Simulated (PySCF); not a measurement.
PySCF job for C2H6N, SMILES NC[CH2], multiplicity 2, PBE/def2-TZVPD. Geometry: PBE0-D3(BJ)/def2-TZVP. The isomer is the one that the SMILES or the coordinates give; other isomers of the formula were not compared. The values are those of a single conformer.

```python
import numpy as np
from pyscf import gto, scf, dft, lo
from pyscf.data import radii
from pyscf.prop.polarizability import uks as pol

mol = gto.M(
    atom='''
    C     1.23519999    0.20466073   -0.32922247
    C     0.06886232   -0.39528227    0.35071105
    N    -1.17532495    0.18933655   -0.12648626
    H     2.22607206    0.12400956    0.09853190
    H     1.12558288    0.58576519   -1.33687426
    H     0.20981009   -0.32908822    1.44317455
    H     0.02688913   -1.47504718    0.12961725
    H    -1.21298459    1.17183690    0.11565237
    H    -1.97246890   -0.25910282    0.30637050
    ''',
    basis='def2-TZVPD',
    charge=0,
    spin=1,
    max_memory=1600,
    verbose=4,
)
mf = dft.UKS(mol, xc='pbe').density_fit(auxbasis='def2-universal-jkfit')
mf.grids.level = 3
mf.conv_tol = 1e-10
mf.max_cycle = 100
mf.kernel()
fine, coarse = mf.grids, dft.Grids(mol).set(level=1).build(with_non0tab=True)
for _ in range(3):  # follow internal instabilities
    mf.grids = coarse
    mo, _, stable, _ = mf.stability(return_status=True, nroots=4)
    mf.grids = fine
    if stable:
        break
    mf.kernel(mf.make_rdm1(mo, mf.mo_occ))
mf.analyze()

# [left out here: the lines that compute and print the populations, bond orders and multipoles]
```

Output:

```
[...]
spin_pop of  2 N 5dxy      0.00010
spin_pop of  2 N 5dyz      0.00000
spin_pop of  2 N 5dz^2     0.00015
spin_pop of  2 N 5dxz     -0.00000
spin_pop of  2 N 5dx2-y2    0.00002
spin_pop of  2 N 4f-3      0.00003
spin_pop of  2 N 4f-2     -0.00000
spin_pop of  2 N 4f-1      0.00000
spin_pop of  2 N 4f+0     -0.00000
spin_pop of  2 N 4f+1      0.00000
spin_pop of  2 N 4f+2     -0.00000
spin_pop of  2 N 4f+3      0.00000
spin_pop of  3 H 1s       -0.02472
spin_pop of  3 H 2s       -0.00019
spin_pop of  3 H 3s        0.00011
spin_pop of  3 H 2px       0.00002
spin_pop of  3 H 2py       0.00196
spin_pop of  3 H 2pz       0.00034
spin_pop of  3 H 3px       0.00004
spin_pop of  3 H 3py       0.00130
spin_pop of  3 H 3pz       0.00015
spin_pop of  4 H 1s       -0.02345
spin_pop of  4 H 2s       -0.00022
spin_pop of  4 H 3s        0.00012
spin_pop of  4 H 2px       0.00003
spin_pop of  4 H 2py       0.00183
spin_pop of  4 H 2pz       0.00033
spin_pop of  4 H 3px      -0.00002
spin_pop of  4 H 3py       0.00110
spin_pop of  4 H 3pz       0.00037
spin_pop of  5 H 1s        0.02213
spin_pop of  5 H 2s        0.00005
spin_pop of  5 H 3s        0.00005
spin_pop of  5 H 2px       0.00003
spin_pop of  5 H 2py       0.00007
spin_pop of  5 H 2pz      -0.00001
spin_pop of  5 H 3px       0.00001
spin_pop of  5 H 3py       0.00014
spin_pop of  5 H 3pz       0.00010
spin_pop of  6 H 1s        0.06182
spin_pop of  6 H 2s        0.00009
spin_pop of  6 H 3s        0.00010
spin_pop of  6 H 2px       0.00047
spin_pop of  6 H 2py      -0.00003
spin_pop of  6 H 2pz       0.00017
spin_pop of  6 H 3px       0.00010
spin_pop of  6 H 3py       0.00019
spin_pop of  6 H 3pz       0.00003
spin_pop of  7 H 1s        0.00406
spin_pop of  7 H 2s        0.00019
spin_pop of  7 H 3s        0.00003
spin_pop of  7 H 2px       0.00010
spin_pop of  7 H 2py       0.00007
spin_pop of  7 H 2pz      -0.00004
spin_pop of  7 H 3px       0.00015
spin_pop of  7 H 3py       0.00031
spin_pop of  7 H 3pz       0.00000
spin_pop of  8 H 1s        0.00159
spin_pop of  8 H 2s        0.00000
spin_pop of  8 H 3s        0.00000
spin_pop of  8 H 2px       0.00000
spin_pop of  8 H 2py      -0.00001
spin_pop of  8 H 2pz      -0.00004
spin_pop of  8 H 3px       0.00001
spin_pop of  8 H 3py       0.00001
spin_pop of  8 H 3pz      -0.00000
 ** Mulliken Spin Density (per atom)  **
spin density of  0 C =      0.97154
spin density of  1 C =     -0.03281
spin density of  2 N =      0.01026
spin density of  3 H =     -0.02099
spin density of  4 H =     -0.01991
spin density of  5 H =      0.02256
spin density of  6 H =      0.06293
spin density of  7 H =      0.00487
spin density of  8 H =      0.00157
 ** Mulliken pop alpha/beta on meta-lowdin orthogonal AOs **
 ** Mulliken pop       alpha | beta **
pop of  0 C 1s        0.99992 | 0.99993
pop of  0 C 2s        0.56054 | 0.51799
pop of  0 C 3s        0.00132 | 0.00149
pop of  0 C 4s        0.00035 | 0.00027
pop of  0 C 5s        0.00012 | 0.00012
pop of  0 C 6s        0.00010 | 0.00008
pop of  0 C 2px       0.55183 | 0.51171
pop of  0 C 2py       0.86521 | 0.15115
pop of  0 C 2pz       0.62595 | 0.45745
pop of  0 C 3px       0.00155 | 0.00159
pop of  0 C 3py       0.00615 | 0.00059
pop of  0 C 3pz       0.00218 | 0.00124
pop of  0 C 4px       0.00022 | 0.00027
pop of  0 C 4py       0.00022 | 0.00008
pop of  0 C 4pz       0.00021 | 0.00018
pop of  0 C 3dxy      0.00029 | 0.00030
pop of  0 C 3dyz      0.00015 | 0.00066
pop of  0 C 3dz^2     0.00044 | 0.00042
pop of  0 C 3dxz      0.00058 | 0.00052
pop of  0 C 3dx2-y2    0.00052 | 0.00089
pop of  0 C 4dxy      0.00019 | 0.00008
pop of  0 C 4dyz      0.00010 | 0.00011
pop of  0 C 4dz^2     0.00023 | 0.00020
pop of  0 C 4dxz      0.00026 | 0.00026
pop of  0 C 4dx2-y2    0.00045 | 0.00029
pop of  0 C 5dxy      0.00031 | 0.00011
pop of  0 C 5dyz      0.00006 | 0.00006
pop of  0 C 5dz^2     0.00016 | 0.00006
pop of  0 C 5dxz      0.00041 | 0.00039
pop of  0 C 5dx2-y2    0.00032 | 0.00009
pop of  0 C 4f-3      0.00009 | 0.00009
pop of  0 C 4f-2      0.00005 | 0.00010
pop of  0 C 4f-1      0.00015 | 0.00032
pop of  0 C 4f+0      0.00029 | 0.00024
pop of  0 C 4f+1      0.00002 | 0.00001
pop of  0 C 4f+2      0.00023 | 0.00015
pop of  0 C 4f+3      0.00012 | 0.00023
pop of  1 C 1s        0.99993 | 0.99993
pop of  1 C 2s        0.49203 | 0.49896
pop of  1 C 3s        0.00122 | 0.00120
pop of  1 C 4s        0.00026 | 0.00029
pop of  1 C 5s        0.00024 | 0.00023
pop of  1 C 6s        0.00021 | 0.00019
pop of  1 C 2px       0.46131 | 0.47103
pop of  1 C 2py       0.53078 | 0.54432
pop of  1 C 2pz       0.53815 | 0.54549
pop of  1 C 3px       0.00125 | 0.00123
pop of  1 C 3py       0.00129 | 0.00092
pop of  1 C 3pz       0.00173 | 0.00160
pop of  1 C 4px       0.00029 | 0.00029
pop of  1 C 4py       0.00019 | 0.00017
pop of  1 C 4pz       0.00011 | 0.00012
pop of  1 C 3dxy      0.00116 | 0.00051
pop of  1 C 3dyz      0.00042 | 0.00041
pop of  1 C 3dz^2     0.00113 | 0.00078
pop of  1 C 3dxz      0.00183 | 0.00175
pop of  1 C 3dx2-y2    0.00083 | 0.00039
pop of  1 C 4dxy      0.00027 | 0.00010
pop of  1 C 4dyz      0.00016 | 0.00014
pop of  1 C 4dz^2     0.00031 | 0.00023
pop of  1 C 4dxz      0.00048 | 0.00046
pop of  1 C 4dx2-y2    0.00032 | 0.00025
pop of  1 C 5dxy      0.00086 | 0.00007
pop of  1 C 5dyz      0.00019 | 0.00017
pop of  1 C 5dz^2     0.00090 | 0.00032
pop of  1 C 5dxz      0.00109 | 0.00106
pop of  1 C 5dx2-y2    0.00090 | 0.00018
pop of  1 C 4f-3      0.00035 | 0.00032
pop of  1 C 4f-2      0.00002 | 0.00002
pop of  1 C 4f-1      0.00006 | 0.00006
pop of  1 C 4f+0      0.00045 | 0.00043
pop of  1 C 4f+1      0.00008 | 0.00006
pop of  1 C 4f+2      0.00005 | 0.00002
pop of  1 C 4f+3      0.00002 | 0.00002
pop of  2 N 1s        0.99994 | 0.99994
pop of  2 N 2s        0.68010 | 0.67297
pop of  2 N 3s        0.00219 | 0.00222
pop of  2 N 4s        0.00058 | 0.00037
pop of  2 N 5s        0.00020 | 0.00009
pop of  2 N 6s        0.00009 | 0.00009
pop of  2 N 2px       0.57954 | 0.57530
pop of  2 N 2py       0.60520 | 0.60538
pop of  2 N 2pz       0.86962 | 0.87150
pop of  2 N 3px       0.00103 | 0.00100
pop of  2 N 3py       0.00099 | 0.00098
pop of  2 N 3pz       0.00698 | 0.00707
pop of  2 N 4px       0.00014 | 0.00013
pop of  2 N 4py       0.00013 | 0.00011
pop of  2 N 4pz       0.00044 | 0.00040
pop of  2 N 3dxy      0.00015 | 0.00012
pop of  2 N 3dyz      0.00116 | 0.00117
pop of  2 N 3dz^2     0.00151 | 0.00139
pop of  2 N 3dxz      0.00121 | 0.00121
pop of  2 N 3dx2-y2    0.00030 | 0.00030
pop of  2 N 4dxy      0.00018 | 0.00014
pop of  2 N 4dyz      0.00008 | 0.00008
pop of  2 N 4dz^2     0.00020 | 0.00006
pop of  2 N 4dxz      0.00021 | 0.00021
pop of  2 N 4dx2-y2    0.00019 | 0.00018
pop of  2 N 5dxy      0.00021 | 0.00011
pop of  2 N 5dyz      0.00009 | 0.00009
pop of  2 N 5dz^2     0.00024 | 0.00009
pop of  2 N 5dxz      0.00045 | 0.00045
pop of  2 N 5dx2-y2    0.00016 | 0.00013
pop of  2 N 4f-3      0.00035 | 0.00032
pop of  2 N 4f-2      0.00002 | 0.00002
pop of  2 N 4f-1      0.00008 | 0.00008
pop of  2 N 4f+0      0.00027 | 0.00027
pop of  2 N 4f+1      0.00006 | 0.00005
pop of  2 N 4f+2      0.00001 | 0.00001
pop of  2 N 4f+3      0.00001 | 0.00001
pop of  3 H 1s        0.42238 | 0.44710
pop of  3 H 2s        0.00185 | 0.00204
pop of  3 H 3s        0.00135 | 0.00123
pop of  3 H 2px       0.00043 | 0.00041
pop of  3 H 2py       0.00199 | 0.00003
pop of  3 H 2pz       0.00042 | 0.00008
pop of  3 H 3px       0.00016 | 0.00012
pop of  3 H 3py       0.00142 | 0.00012
pop of  3 H 3pz       0.00044 | 0.00030
pop of  4 H 1s        0.42000 | 0.44345
pop of  4 H 2s        0.00213 | 0.00235
pop of  4 H 3s        0.00144 | 0.00132
pop of  4 H 2px       0.00037 | 0.00034
pop of  4 H 2py       0.00189 | 0.00005
pop of  4 H 2pz       0.00069 | 0.00036
pop of  4 H 3px       0.00071 | 0.00073
pop of  4 H 3py       0.00120 | 0.00010
pop of  4 H 3pz       0.00051 | 0.00013
pop of  5 H 1s        0.45823 | 0.43610
pop of  5 H 2s        0.00158 | 0.00153
pop of  5 H 3s        0.00129 | 0.00124
pop of  5 H 2px       0.00054 | 0.00051
pop of  5 H 2py       0.00022 | 0.00015
pop of  5 H 2pz       0.00036 | 0.00037
pop of  5 H 3px       0.00043 | 0.00042
pop of  5 H 3py       0.00040 | 0.00027
pop of  5 H 3pz       0.00020 | 0.00011
pop of  6 H 1s        0.46401 | 0.40219
pop of  6 H 2s        0.00181 | 0.00172
pop of  6 H 3s        0.00134 | 0.00124
pop of  6 H 2px       0.00071 | 0.00024
pop of  6 H 2py       0.00032 | 0.00035
pop of  6 H 2pz       0.00026 | 0.00009
pop of  6 H 3px       0.00044 | 0.00034
pop of  6 H 3py       0.00031 | 0.00012
pop of  6 H 3pz       0.00044 | 0.00041
pop of  7 H 1s        0.38643 | 0.38236
pop of  7 H 2s        0.00218 | 0.00200
pop of  7 H 3s        0.00188 | 0.00185
pop of  7 H 2px       0.00021 | 0.00011
pop of  7 H 2py       0.00052 | 0.00045
pop of  7 H 2pz       0.00301 | 0.00305
pop of  7 H 3px       0.00048 | 0.00033
pop of  7 H 3py       0.00044 | 0.00012
pop of  7 H 3pz       0.00147 | 0.00147
pop of  8 H 1s        0.38504 | 0.38345
pop of  8 H 2s        0.00205 | 0.00205
pop of  8 H 3s        0.00184 | 0.00184
pop of  8 H 2px       0.00042 | 0.00041
pop of  8 H 2py       0.00021 | 0.00022
pop of  8 H 2pz       0.00304 | 0.00309
pop of  8 H 3px       0.00012 | 0.00010
pop of  8 H 3py       0.00030 | 0.00028
pop of  8 H 3pz       0.00160 | 0.00160
In total            13.00000 | 12.00000
 [note: PySCF takes these on meta-Lowdin orbitals]
 ** Mulliken atomic charges   ( Nelec_alpha | Nelec_beta ) **
charge of  0C =     -0.27103  (     3.62128      2.64975 )
charge of  1C =     -0.11460  (     3.04089      3.07370 )
charge of  2N =     -0.49838  (     3.75432      3.74406 )
charge of  3H =      0.11812  (     0.43044      0.45144 )
charge of  4H =      0.12220  (     0.42894      0.44886 )
charge of  5H =      0.09605  (     0.46325      0.44070 )
charge of  6H =      0.12365  (     0.46964      0.40671 )
charge of  7H =      0.21165  (     0.39661      0.39174 )
charge of  8H =      0.21233  (     0.39462      0.39305 )
Dipole moment(X, Y, Z, Debye): -0.22953, -0.11364,  1.28134
Mulliken charges [-0.6819  0.0051 -0.4993  0.2216  0.2588  0.1753  0.1777  0.1769  0.1658] spin [ 0.9743 -0.0613  0.0044 -0.0176 -0.0104  0.0293  0.0824 -0.0028  0.0016]
lowdin charges [ 0.0136 -0.4088 -0.0187  0.0382  0.0436  0.1016  0.1115  0.061   0.0579] spin [0.7056 0.1321 0.012  0.0431 0.043  0.0153 0.0434 0.0043 0.0012]
meta_lowdin charges [-0.271  -0.1146 -0.4984  0.1181  0.1222  0.096   0.1237  0.2117  0.2123] spin [ 0.9715 -0.0328  0.0103 -0.021  -0.0199  0.0226  0.0629  0.0049  0.0016]
bond order C1-C2: Mayer 1.067, Wiberg (Lowdin) 1.534
bond order C1-N3: Mayer 0.126, Wiberg (Lowdin) 0.316
bond order C2-N3: Mayer 0.733, Wiberg (Lowdin) 1.667
bond order C1-H4: Mayer 0.973, Wiberg (Lowdin) 0.961
bond order C2-H4: Mayer 0.005, Wiberg (Lowdin) 0.188
bond order C1-H5: Mayer 0.958, Wiberg (Lowdin) 0.947
bond order C2-H5: Mayer 0.018, Wiberg (Lowdin) 0.189
bond order H4-H5: Mayer 0.027, Wiberg (Lowdin) 0.129
bond order C1-H6: Mayer 0.064, Wiberg (Lowdin) 0.178
bond order C2-H6: Mayer 0.962, Wiberg (Lowdin) 0.794
bond order N3-H6: Mayer 0.082, Wiberg (Lowdin) 0.149
bond order C1-H7: Mayer 0.074, Wiberg (Lowdin) 0.182
bond order C2-H7: Mayer 0.939, Wiberg (Lowdin) 0.781
bond order N3-H7: Mayer -0.025, Wiberg (Lowdin) 0.156
bond order C2-H8: Mayer 0.005, Wiberg (Lowdin) 0.183
bond order N3-H8: Mayer 0.981, Wiberg (Lowdin) 1.021
bond order C2-H9: Mayer 0.013, Wiberg (Lowdin) 0.183
bond order N3-H9: Mayer 0.972, Wiberg (Lowdin) 1.032
bond order H8-H9: Mayer -0.001, Wiberg (Lowdin) 0.117
dipole / D [-0.2295 -0.1136  1.2813] traceless quadrupole (Buckingham) / D A [[ 1.3443 -0.3834 -2.7184]
 [-0.3834  0.7435 -0.3504]
 [-2.7184 -0.3504 -2.0877]]
ESP charges [-0.4788  0.3988 -0.8661  0.1415  0.1745 -0.0399  0.0334  0.3294  0.3072]
Isotropic polarizability 39.9611367301
Polarizability anisotropy 7.65214879409
```

The run converged. Polarizabilities are in bohr³. The printed anisotropy is formed from the diagonal elements alone; it leaves out the off-diagonal ones (xy 0.61, xz -1.15, yz -2.09), so it depends on the molecule's orientation and is lower than the anisotropy of the full tensor.
